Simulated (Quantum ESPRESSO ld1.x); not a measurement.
Po III, configuration [Xe] 4f14 5d8 6s1 6p5 (not the ground configuration).

Calculated with ld1.x of Quantum ESPRESSO 7.5: Dirac Kohn-Sham, PBE, spin-unpolarised, spherical densities, point nucleus; open shells fill j = l - 1/2 first.

Energy parts (hartree):
total: -22243.97
kinetic: 26147.98
electron-nucleus: -56415.49
Hartree: 8429.29
exchange-correlation: -405.75

Orbitals (lengths in bohr, moments of r in powers of bohr; r(max) is where P^2 peaks):
| orbital | occ. | eigenvalue (hartree) | r(max) | <r> |
|---|---|---|---|---|
| 1s1/2 | 2 | -3423.12 | 0.009468 | 0.01553 |
| 2s1/2 | 2 | -618.240 | 0.05545 | 0.06464 |
| 2p1/2 | 2 | -594.205 | 0.04041 | 0.05291 |
| 2p3/2 | 4 | -503.912 | 0.04836 | 0.06208 |
| 3s1/2 | 2 | -150.953 | 0.1561 | 0.1681 |
| 3p1/2 | 2 | -140.107 | 0.1452 | 0.1587 |
| 3p3/2 | 4 | -119.818 | 0.1612 | 0.1754 |
| 3d3/2 | 4 | -102.157 | 0.1250 | 0.1521 |
| 3d5/2 | 6 | -97.8737 | 0.1293 | 0.1571 |
| 4s1/2 | 2 | -36.0391 | 0.3500 | 0.3698 |
| 4p1/2 | 2 | -31.3046 | 0.3472 | 0.3703 |
| 4p3/2 | 4 | -26.2698 | 0.3793 | 0.4052 |
| 4d3/2 | 4 | -18.5979 | 0.3696 | 0.4078 |
| 4d5/2 | 6 | -17.6586 | 0.3792 | 0.4188 |
| 4f5/2 | 6 | -7.67991 | 0.3324 | 0.4255 |
| 4f7/2 | 8 | -7.45983 | 0.3368 | 0.4315 |
| 5s1/2 | 2 | -7.46908 | 0.7526 | 0.8055 |
| 5p1/2 | 2 | -5.79108 | 0.7846 | 0.8521 |
| 5p3/2 | 4 | -4.76969 | 0.8580 | 0.9350 |
| 5d3/2 | 4 | -2.36796 | 0.9672 | 1.109 |
| 5d5/2 | 4 | -2.22974 | 0.9939 | 1.142 |
| 6s1/2 | 1 | -1.44404 | 1.699 | 1.873 |
| 6p1/2 | 2 | -1.01968 | 1.907 | 2.141 |
| 6p3/2 | 3 | -0.87310 | 2.107 | 2.366 |

The highest occupied level is 6p3/2 at -23.758 eV. Summed over all electrons, <r^2> = 58.65 bohr^2, which gives a Langevin (diamagnetic) susceptibility term of -46.4 x 10^-6 cm^3/mol. The density falls to 0.001 e/bohr^3 at r = 4.13 bohr.

The calculation behind this took 0.82 s of wall time on one thread of Intel Xeon at 2.6 GHz. The host was shared with other jobs, which can slow a run.
